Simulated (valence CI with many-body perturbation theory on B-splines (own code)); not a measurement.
Values are calculated unless marked as measured or tabulated.
## Bh66+ in three bases

Method: relativistic CI+MBPT: five valence electrons over a frozen Dirac-Fock core [Kr], radial functions for each j: 7 s, 7 p, 8 d, 6 f, 4 g, 1 h, with the one-electron correlation potential Σ1, the two-electron term Σ2, the three-electron term Σ3, Breit, model QED; selected CI, second order for the rest, scaled by the run's own slope (own B-spline code, finite nucleus).

The last digits are not significant, and no measured levels were compared; by estimate large intervals hold to a few tenths of a per cent, small ones and those within an open d or f shell to about a per cent. The list stops below the first excitations out of the core. Only levels of the ground parity were solved; by the run's estimate the other parity begins above the list, which can be wrong where configurations are misplaced.

The reference run has the lowest level (4d3/2^4 4d5/2) J=5/2 and an ionisation energy of 4665.85 eV. Its largest variational space holds 19998 state functions.

Levels are named by their leading jj configuration (3d3/2^4 stands for four electrons in 3d with j = 3/2), which in mixed levels can hold well under half, so a name can repeat and another be missing. Letters in brackets count levels of one name in rising energy.

Changed runs:
A. basis 6 s, 6 p, 5 d, 5 f, 1 g
B. basis 5 s, 5 p, 4 d, 4 f

Excitation energies of the reference run in cm⁻¹, and shifts in cm⁻¹:

```tsv
Level	Reference	A	B
(4d3/2^3 4d5/2^2) J=5/2 [a]	932779	-306	-775
(4d3/2^3 4d5/2^2) J=7/2 [a]	991129	-150	+59
(4d3/2^3 4d5/2^2) J=3/2 [a]	1001670	-134	+27
(4d3/2^3 4d5/2^2) J=11/2	1002290	-34	+77
(4d3/2^3 4d5/2^2) J=9/2	1030750	-70	+557
(4d3/2^3 4d5/2^2) J=5/2 [b]	1052400	-24	+980
(4d3/2^3 4d5/2^2) J=7/2 [b]	1072350	+11	+1029
(4d3/2^3 4d5/2^2) J=1/2	1080080	-28	+1205
(4d3/2^3 4d5/2^2) J=3/2 [b]	1175730	+150	+1790
Ionisation energy (eV)	4665.85	-0.08	-0.23
```

Cost: 3 timed runs behind this took 33 to 72 s of wall time each, on one thread of Arm Neoverse V2. The hosts were shared, so the times are rough.
